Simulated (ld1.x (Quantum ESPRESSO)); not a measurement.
## Configuration tests for Sc (Z = 21) (TM)

| Item | Value |
| --- | --- |
| Element | Sc (Z = 21) |
| Generator | ld1.x (Quantum ESPRESSO) 7.5 |
| Type | norm-conserving Troullier–Martins (Kleinman–Bylander form) |
| Functional | PBEsol |
| Relativity | fully relativistic |
| Frozen core | [Ne] |
| Valence charge | 11 |
| Reference configuration | 3s2 3p6 3d0 4s0 4p0 (charge +3) |
| Partial waves | 3p (bound): rc 1.25 bohr; 3d (bound, empty): rc 2.65 bohr; 3s (bound): rc 1.70 bohr |
| Local potential | the s channel |
| Core correction | a·sin(br)/r model core inside 1.05 bohr |

Open shells are filled in proportion to 2j + 1 (rel_dist='average').

Energies are relative to the spin-unpolarised reference configuration 3s2 3p6 3d0 4s0 4p0; without spin polarisation the order of configurations can differ from experiment.

| valence configuration | charge | ΔE all-electron (eV) | error AE − PS (meV) |
| --- | --- | --- | --- |
| 3s2 3p6 3d1 4s2 4p0 | 0 | -44.371 | +1180 |
| 3s2 3p6 3d1 4s1 4p0 | +1 | -37.468 | +927 |
| 3s2 3p6 3d1 4s0 4p0 | +2 | -24.817 | +310 |
| 3s2 3p5 3d1 4s2 4p0 | +1 | -4.268 | +1885 |
| 3s2 3p6 3d1 4s0 4p1 | +1 | -34.046 | +424 |
| 3s2 3p6 3d0 4s2 4p0 | +1 | -35.976 | +1708 |
| 3s1 3p6 3d1 4s2 4p0 | +1 | 17.436 | +1791 |

Levels in the configuration 3s2 3p6 3d1 4s0 4p1:

```csv
level,all-electron (eV),pseudo (eV)
3s j=1/2,-63.091,-63.300
3p j=1/2,-42.088,-42.252
3p j=3/2,-41.576,-41.735
3d j=3/2,-11.038,-11.318
3d j=5/2,-11.003,-11.281
4p j=1/2,-6.924,-6.984
4p j=3/2,-6.885,-6.943
```

The run behind this needed 4.7 s (wall time) on one thread (processor not recorded).
